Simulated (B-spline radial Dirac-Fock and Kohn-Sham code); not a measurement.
# Ionisation of each subshell: Fm⁷⁰⁺

System: fermium as Fm⁷⁰⁺ in the configuration [Ar] 3d10 4s2; nuclear rms radius 5.8852 fm (A = 257).

Method: Dirac-Fock energy differences between relaxed states, corrected for Breit and QED terms. Computed with an atomic code on a B-spline grid. Correlation energy is missing from these numbers. Energies are counted from the vacuum level.

All terms are in eV, carry their sign (relaxation lowers the binding energy) and add up to the binding energy; ⟨r⟩ is the mean radius of the orbital in the initial state.

| subshell | −ε (Koopmans) | relaxation | Breit | self-energy | vacuum polarisation | binding energy | ⟨r⟩ (bohr) |
| --- | --- | --- | --- | --- | --- | --- | --- |
| K | 147823.3 | -64.01 | -642.39 | -484.25 | 137.72 | 146770.3 | 0.012 |
| L1 | 32490.4 | -22.74 | -85.02 | -84.68 | 23.57 | 32321.5 | 0.049 |
| L2 | 31577.0 | -28.37 | -140.18 | -11.54 | 3.81 | 31400.8 | 0.039 |
| L3 | 25694.2 | -21.56 | -69.97 | -8.14 | -0.64 | 25593.9 | 0.051 |
| M1 | 11718.2 | -3.93 | -19.78 | -20.76 | 5.82 | ? | 0.127 |
| M2 | 11311.1 | -4.96 | -31.96 | -3.52 | 1.06 | 11271.7 | 0.119 |
| M3 | 9851.2 | -3.42 | -15.60 | -2.50 | -0.20 | 9829.5 | 0.137 |
| M4 | 9258.6 | -5.07 | -14.50 | 1.00 | -0.23 | 9239.8 | 0.117 |
| M5 | 8975.1 | -4.41 | -10.06 | 0.32 | -0.21 | 8960.7 | 0.123 |
| N1 | 5776.1 | -0.38 | -7.00 | -7.21 | 2.03 | 5763.5 | 0.251 |

Q: Which binding energy belongs in the row of M1?

A: 11679.5 eV, the sum of the terms in that row (to rounding).

For the deepest level, K (1s), the Breit terms make up -0.438 % of the binding energy, QED -0.236 % and orbital relaxation -0.044 %.

Going to the tabulated ground configuration of the next ion removes an electron from N1 (4s), computed at 5763.5 eV. NIST lists 5760 ± 60 eV as the ionisation energy of this species (theoretical), -3.52 eV from the computed value, within the stated uncertainty.
